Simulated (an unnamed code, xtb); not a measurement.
## Relative energy of two structures of AlBrFGeH+

Structure I is a doublet given by its coordinates and structure II is a doublet given by its coordinates. Both are isolated ions in the gas phase, relaxed with PBE-D3(BJ)/def2-SVP.

I (Å):

```xyz
5

Al    0.9725    0.9604    0.5767
Br   -1.1873    1.0450    1.4901
F     0.4687    0.6769   -1.0788
Ge   -1.6986    0.4454   -1.2025
H    -1.4643   -1.0984   -0.8053
```

Close contacts (Å): Al1–Br2 2.35, Al1–F3 1.75, Br2–Ge4 2.81, F3–Ge4 2.18, Ge4–H5 1.61.

II (Å):

```xyz
5

Al   -1.2062   -0.6065   -1.7411
Br   -0.7951    0.6716   -3.4659
F    -0.4557   -0.8188   -0.1714
Ge   -2.2200   -2.0381    0.2259
H    -1.8781   -2.1846   -1.5923
```

Close contacts (Å): Al1–Br2 2.19, Al1–F3 1.75, Al1–Ge4 2.64, F3–Ge4 2.18, Al1–H5 1.72, Ge4–H5 1.86.

Problem. Estimate which is lower in electronic energy at CCSD(T)/def2-SVP + ΔMP2/def2-TZVPP, and by roughly how much.

Solution. The CCSD(T)/def2-SVP + ΔMP2/def2-TZVPP calculation puts structure II lower, by 4.4 kcal/mol.

Level by level:

| level | geometry | E(II) − E(I) (kcal/mol) | departure from the last row (kcal/mol) | job, with rough time for the two |
| --- | --- | --- | --- | --- |
| PBE-D3(BJ)/def2-SVP | PBE-D3(BJ)/def2-SVP | −3.8 | +0.7 | optimisation, 40 s |
| HF/def2-SVP | PBE-D3(BJ)/def2-SVP | +3.3 | +7.7 | part of the CCSD(T) run |
| MP2/def2-SVP | PBE-D3(BJ)/def2-SVP | −0.9 | +3.5 | part of the CCSD(T) run |
| CCSD(T)/def2-SVP | PBE-D3(BJ)/def2-SVP | −2.2 | +2.2 | single point |
| CCSD(T)/def2-SVP + ΔMP2/def2-TZVPP | PBE-D3(BJ)/def2-SVP | −4.4 |  | single point, 59 s |

HF/def2-SVP puts the two in the other order. The largest departure from CCSD(T)/def2-SVP + ΔMP2/def2-TZVPP is that of HF/def2-SVP, 7.7 kcal/mol. Levels run at GFN2-xTB geometries aren't shown. The last row adds to CCSD(T) the change of the MP2 difference between the two basis sets, here −2.2 kcal/mol.

With harmonic frequencies from PBE-D3(BJ)/def2-SVP (ideal gas, rigid rotor, one conformer each, 298.15 K, 1 atm): the zero-point term adds +0.3 kcal/mol; ΔH is −4.3 and ΔG −4.3 kcal/mol.

Open shells are spin-unrestricted. The correlated steps freeze 24 core orbitals; the filled d shell of Br and Ge is correlated, in a basis made for valence electrons. Codes used: unnamed code; the last row on 2 threads of Intel(R) Xeon(R) Platinum 8375C CPU @ 2.90GHz (Ice Lake) on a shared host.
